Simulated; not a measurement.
Species: Rb I. Configuration: [Ar] 3d10 4s2 4p5 5s1 4d1 (not the ground configuration). Method: scalar-relativistic Kohn-Sham, LDA (Slater exchange, Perdew-Zunger correlation), spin-polarised, spherical densities, point nucleus; open shells are filled with parallel spins first (spin-orbit coupling, left out, can overturn this in heavy ions); computed with a radial shooting solver on a logarithmic mesh with Libxc functionals.

X-ray form factor f0, the Fourier transform of the density (f0(0) = 37):

sin(theta)/lambda (1/angstrom),f0 (electrons)
0.05,35.879
0.1,33.636
0.15,31.348
0.2,29.155
0.25,27.076
0.3,25.172
0.4,21.968
0.5,19.380
0.6,17.128
0.8,13.244
1,10.273
1.25,7.894
1.5,6.568
2,5.185

Time and hardware: the run behind this took 0.28 s of wall time on one thread (processor not recorded).
